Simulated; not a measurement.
Intended: CH5AlO2, charge +1, doublet, at a GFN2-xTB geometry (such geometries of metal compounds can be far from the true shape) (a state made from the parent by changing its charge; the spin is typed, not shown lowest), the program with MP2/3-21G.

The input:
Input:
```yaml
crystal:
  periodic: [false, false, false]
  atoms:
    - {symbol: Al, position_ang: [0.17618964, 0.16585162, 0.01209088]}
    - {symbol: C, position_ang: [-1.36611586, -1.29259627, -0.09020564]}
    - {symbol: H, position_ang: [-0.95340228, -2.12659349, -0.65619572]}
    - {symbol: H, position_ang: [-2.07484102, -0.65632500, -0.62522785]}
    - {symbol: H, position_ang: [-1.63231993, -1.55004014, 0.93367067]}
    - {symbol: O, position_ang: [-0.33986226, 1.48049779, -0.80667600]}
    - {symbol: H, position_ang: [-0.11474906, 2.36435500, -1.09400626]}
    - {symbol: O, position_ang: [1.41811254, -0.42120532, 0.86289216]}
    - {symbol: H, position_ang: [2.05553972, -0.90622941, 1.37608231]}
basis:
  gaussian:
    orbitals: 3-21G.json
total_charge: 1
magnetization: {spin_polarized: true, initial_magnetization: 3}
correlation: {method: mp2}
```
The basis file holds 3-21G in the JSON format of the Basis Set Exchange.

It wrote (shortened):

```
Functional definition: HF
541 factors; integrals over basis functions are off by at most 1.1e-3 eV
mean field evaluation 1: about -11674.9941 eV, gradient 5.1e1 eV
mean field evaluation 2: about -11675.2430 eV, gradient 5.0e1 eV
mean field evaluation 4: about -11688.9400 eV, gradient 1.3e1 eV
mean field evaluation 8: about -11690.5621 eV, gradient 8.4e-1 eV
mean field evaluation 16: about -11690.6259 eV, gradient 1.2e-3 eV
mean field evaluation 32: about -11689.6618 eV, gradient 4.2e0 eV
mean field evaluation 64: about -11690.6258 eV, gradient 6.7e-2 eV
mean field evaluation 96: about -11690.3199 eV, gradient 4.6e-2 eV
mean field evaluation 128: about -11682.9231 eV, gradient 2.8e1 eV
mean field evaluation 160: about -11686.0416 eV, gradient 4.5e0 eV
mean field evaluation 192: about -11690.5066 eV, gradient 5.9e-1 eV
mean field evaluation 224: about -11690.6254 eV, gradient 2.0e-2 eV
mean field -11690.62587968 eV, -429.6225768875 hartree, gradient 8.4e-6 eV, S^2 3.761516; 11 other end points of the search recorded, 0 dependent functions left out
8 core orbitals not correlated
reference -11690.62587968 eV, -429.6225768875 hartree; 13, 10 occupied and 29, 32 virtual orbitals, 541 factors
second order -8.43739109 eV of doubles, -0.00000000 eV of singles
Total energy: -11699.06327078 eV, -429.9326452911 hartree
```

Q: What went wrong, and how is it mended?

A: 3 unpaired electrons were typed, another state of the same parity. The run ends without an error, but with the wrong result: -429.93265 Eh against -430.19582 Eh for the correct input (165.1 kcal/mol). Signs: <S^2> 3.76 in place of 0.76. Mend: 1.
```diff
 total_charge: 1
-magnetization: {spin_polarized: true, initial_magnetization: 3}
+magnetization: {spin_polarized: true, initial_magnetization: 1}
 correlation: {method: mp2}
```
